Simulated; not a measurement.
Calculated with an electronic-structure code (gas phase, PBE0-D4/def2-TZVP geometries, no zero-point term in ΔE). CCSD(T)/CBS is the MP2 limit (def2-TZVPP, def2-QZVPP) plus CCSD(T) − MP2 in def2-TZVPP, frozen cores. Functionals use def2-TZVPP. def2 core potentials past Kr. For Ge, In outer-core shells are correlated without core-valence functions, which leaves a few kJ/mol of doubt a bond. Scalar relativity is left out up to krypton.

Consider the germylene loss: `C[N]([GeH3])[InH2]` → `C[NH][InH2]` + `[GeH2]`.

`C[N]([GeH3])[InH2]`:

```xyz
12

C     0.269   -1.165   -0.910
N    -0.116   -0.080   -0.024
Ge    1.241    1.074    0.415
In   -2.021    0.105    0.651
H     1.052   -1.801   -0.474
H    -0.583   -1.816   -1.133
H     0.652   -0.799   -1.873
H     0.659    2.146    1.350
H     1.820    1.729   -0.861
H     2.387    0.311    1.118
H    -3.043   -1.135    0.055
H    -2.317    1.432    1.687
```

`C[NH][InH2]`:

Z-matrix (Å, degrees):
```
C
N 1 1.443
H 1 1.098 2 112.6
H 1 1.093 2 110.1 3 119.2
H 1 1.098 2 112.6 3 -121.6
In 2 2.011 1 128.0 3 -119.2
H 2 1.008 1 112.6 3 60.8
H 6 1.711 2 115.1 1 180.0
H 6 1.713 2 113.8 1 -0.0
```

`[GeH2]`:

Z-matrix (Å, degrees):
```
Ge
H 1 1.595
H 1 1.594 2 90.6
```

**Question.** Is it downhill or uphill in electronic energy at CCSD(T)/CBS, and by how much? (An estimate is asked.)

**Answer.** Computed: Uphill: ΔE = +43.8 kcal/mol.

**Question.** What do these levels give: PBE0-D4, r2SCANh-D4, r2SCAN0-D4, ωB97X-V, ωB97M-V, revPBE, CCSD/def2-SVP, CCSD(T)/def2-SVP, SCS-MP2/def2-TZVPP, CCSD/def2-TZVPP, MP2/CBS(def2), CCSD/CBS(def2)? (Estimate.)

**Answer.** The calculation gave: PBE0-D4 42.7, r2SCANh-D4 44.9, r2SCAN0-D4 45.1, ωB97X-V 43.3, ωB97M-V 39.7, revPBE 33.2, CCSD/def2-SVP 41.5, CCSD(T)/def2-SVP 42.9, SCS-MP2/def2-TZVPP 45.9, CCSD/def2-TZVPP 43.1, MP2/CBS(def2) 48.6, CCSD/CBS(def2) 42.0 kcal/mol.

**Question.** What do rigid-rotor, harmonic-oscillator terms from PBE0-D4/def2-TZVP frequencies (298.15 K, 1 bar) make of the CCSD(T)/CBS value? (Estimate.)

**Answer.** The program gave: ΔZPE = -1.5 kcal/mol, ΔH = +43.2 kcal/mol, ΔS = 157 J/(mol·K), ΔG = +32.0 kcal/mol.

Largest T1 diagnostic among the species: 0.016.

From BLYP to BHLYP (50 % exact exchange), in def2-TZVPP and without D4, ΔE moves by +7.1 kcal/mol. Leaving LDA and LC-ωPBE aside and taking each functional with its dispersion term where it has one, the values, not all of them listed here, spread over 11.5 kcal/mol, from BLYP-D4 to PBE-QIDH. LDA lies +11.1 kcal/mol from PBE without D4.

Wall times of runs on species here (3 to 12 atoms): BLYP-D4/def2-TZVPP single point (3 runs), 0.45 to 2.7 s each on 2 threads, plus one NVIDIA H100 GPU for one of the runs; LC-wPBE/def2-TZVPP single point (2 runs), 2.8 to 4.9 s each on 2 threads, plus one NVIDIA H100 GPU for one of the runs; CCSD(T)/def2-TZVPP single point (3 runs), 1.2 s to 4.9 min each on 2 threads, plus one NVIDIA H100 GPU for one of the runs; PBE0-D4/def2-TZVP vibrational analysis (3 runs), 3 s to 2.2 min each on 2 threads, plus one NVIDIA H100 GPU for one of the runs. The processor was AMD EPYC 7R13 (where recorded). Some hosts and some GPUs were shared with other jobs. The program was a development build.
